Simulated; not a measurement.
`BN[SiH2]C=C`. The species carries charge 0 and has multiplicity 1.

Z-matrix (Å, degrees):
```
Si
N 1 1.747
C 1 1.856 2 111.3
H 1 1.482 2 105.9 3 122.0
H 1 1.489 2 110.3 3 -118.3
B 2 1.398 1 127.2 3 -119.5
H 2 1.011 1 116.2 3 59.6
C 3 1.331 1 122.4 2 -119.6
H 3 1.089 1 119.3 2 60.5
H 6 1.198 2 119.0 1 -0.4
H 6 1.198 2 119.7 1 179.5
H 8 1.087 3 122.4 1 -179.7
H 8 1.087 3 121.5 1 0.2
```

List the harmonic frequencies (cm⁻¹, unscaled) at PBE0-D4/def2-TZVP. (Best estimate.)

The program gave: 57, 80, 181, 269, 296, 351, 502, 622, 689, 748, 760, 816, 882, 939, 969, 1010, 1017, 1022, 1049, 1172, 1277, 1291, 1408, 1441, 1670, 2207, 2247, 2566, 2647, 3128, 3141, 3212, 3585.

Is this a minimum?

Yes, all 33 modes are real.

Give the ideal-gas thermochemistry at 298.15 K and 1 bar (rigid rotor, harmonic oscillator; point group C1, symmetry number 1).

Zero-point energy 258.7 kJ/mol; H(298) − E = 280.5 kJ/mol; entropy 349.9 J/(mol·K), of which translation 164.3, rotation 110.7, vibration 75.0; G(298) − E = 176.2 kJ/mol. Modes under 100 cm⁻¹ are hindered rotations or soft bends, so the harmonic entropy is rough.

Wall-clock times of runs on this molecule (13 atoms): PBE0-D4/def2-TZVP relaxation, 43 s; PBE0-D4/def2-TZVP vibrational analysis, 5 min. They ran on 4 threads (processor not recorded). The program was a development build.
